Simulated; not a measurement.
Calculated with an electronic-structure code (gas phase, PBE0-D4/def2-TZVP geometries, no zero-point term in ΔE). CBS: MP2 limit from def2 TZ/QZ plus the TZ coupled-cluster correction, frozen cores. This one scheme is used for every species. DFT in def2-TZVPP. For Sc outer-core shells are correlated without core-valence functions, which leaves a few kJ/mol of doubt a bond. Scalar relativity is left out up to krypton. One conformer a species, not always the lowest.

`[CH3][Sc]([NH2])[OH]` + H₂O → `[CH3][Sc]([OH])[OH]` + NH₃  (formal hydrolysis of the Sc–N bond)

Problem. Is it downhill or uphill in electronic energy at CCSD(T)/CBS, and by how much? (Estimate.)

Solution. Computed: Downhill: ΔE = -73.0 kJ/mol.

Problem. What do these levels give: CAM-B3LYP-D4, PBE-QIDH, HF/def2-SVP, CCSD/def2-SVP, MP2/def2-TZVPP, CCSD/CBS(def2)? (Best estimate.)

Solution. The program gave: CAM-B3LYP-D4 -78.4, PBE-QIDH -74.7, HF/def2-SVP -84.8, CCSD/def2-SVP -87.8, MP2/def2-TZVPP -75.4, CCSD/CBS(def2) -73.6 kJ/mol.

Largest T1 diagnostic among the species: 0.015.

In def2-TZVPP, CCSD(T) changes the Hartree–Fock value by +4.8 kJ/mol (the triples alone add +0.5 kJ/mol) and MP2 changes it by +3.5 kJ/mol. Leaving LDA and LC-ωPBE aside and taking each functional with its dispersion term where it has one, the values, not all of them listed here, spread over 9.2 kJ/mol, from CAM-B3LYP-D4 to revPBE-D4. At CCSD(T), def2-SVP lies −14.9 kJ/mol from the extrapolated value and def2-TZVPP −1.0 kJ/mol.

Wall times of runs on species here (3 to 10 atoms): revPBE-D4/def2-TZVPP single point (4 runs), 0.2 to 2 s each; CAM-B3LYP-D4/def2-TZVPP single point (4 runs), 0.25 to 3.3 s each; LC-wPBE/def2-TZVPP single point (3 runs), 0.75 to 2.6 s each; CCSD(T)/def2-TZVPP single point (4 runs), 0.3 s to 2.4 min each. They ran on 2 to 4 threads of AMD EPYC 7R13 or Arm Neoverse V1 (where recorded). Some hosts were shared, and the program was a development build.
